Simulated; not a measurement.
The lead ion Pb4+, 78 electrons, occupied as [Xe] 4f14 5d10. Calculated with a radial shooting solver on a logarithmic mesh with Libxc functionals: non-relativistic Kohn-Sham, exchange-only r2SCAN, spin-polarised, spherical densities, point nucleus; meta-GGA in the generalised Kohn-Sham scheme; relativity is left out, which matters for an element this heavy.

Radial electron density D(r) = 4 pi r^2 rho(r):

r (bohr)  D(r) (e/bohr)
0.002148          16.16
0.002842          25.25
0.003761          38.04
0.004976          54.63
0.006584          73.71
0.008711          91.80
0.01153           103.6
0.01525           105.2
0.02018           99.28
0.0267            98.48
0.03533           115.2
0.04674           141.2
0.06185           147.5
0.08183           129.3
0.1083            126.2
0.1433            140.6
0.1895            116.8
0.2488            83.92
0.3292            94.11
0.4356            85.33
0.5763            43.53
0.7625            25.69
1.009             22.55
1.335             13.04
1.766             4.307
2.337            0.8025
3.092           0.07305
4.091          0.002463

D(r) has 4 maxima, at r = 0.0137, 0.0566, 0.144, 0.365 bohr, and minima at 0.0239, 0.0968, 0.261 bohr, inside which lie 1.93, 11.46, 30.47 electrons.

The calculation behind this needed 0.19 s of wall time on one thread (processor not recorded).
